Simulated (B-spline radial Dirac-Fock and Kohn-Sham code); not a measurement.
Relativistic shifts of the levels of Db⁵⁺

System: the Db⁵⁺ ion, [Rn] 5f14 (predicted ground configuration).

Both columns are ΔSCF binding energies of the configuration average from a radial B-spline solver: non-relativistic Hartree-Fock with a point nucleus, and Dirac-Fock with a finite nucleus and the Coulomb interaction alone, averaged over the two j levels with weights 2j+1.

| shell | Hartree-Fock (eV) | Dirac-Fock (eV) | shift (eV) | shift (%) |
| --- | --- | --- | --- | --- |
| 1s | 132934.5 | 161973.4 | +29038.93 | +21.84 |
| 2s | 23884.1 | 32126.6 | +8242.53 | +34.51 |
| 2p | 23183.4 | 26067.7 | +2884.36 | +12.44 |
| 3s | 6389.3 | 8557.9 | +2168.61 | +33.94 |
| 3p | 6037.6 | 6880.2 | +842.54 | +13.95 |
| 3d | 5387.1 | 5358.5 | -28.66 | -0.53 |
| 4s | 1802.4 | 2428.4 | +625.99 | +34.73 |
| 4p | 1631.2 | 1868.9 | +237.70 | +14.57 |
| 4d | 1312.1 | 1302.5 | -9.62 | -0.73 |
| 4f | 864.2 | 799.3 | -64.88 | -7.51 |
| 5s | 468.1 | 638.3 | +170.28 | +36.38 |
| 5p | 394.6 | 452.9 | +58.39 | +14.80 |
| 5d | 262.4 | 255.2 | -7.19 | -2.74 |
| 5f | 98.12 | 83.69 | -14.43 | -14.71 |
| 6s | 114.8 | 149.3 | +34.55 | +30.11 |
| 6p | 89.52 | 98.61 | +9.10 | +10.16 |

Relativity binds 1s, 2s, 2p, 3s, 3p, 4s, 4p, 5s, 5p, 6s, 6p more strongly, among those listed most of all 5s in relative terms, and 3d, 4d, 4f, 5d, 5f more weakly, because the contracted s and p shells screen the nucleus better.

Values without a named source are computed, but for edge energies of neutral atoms, which are taken from tables.
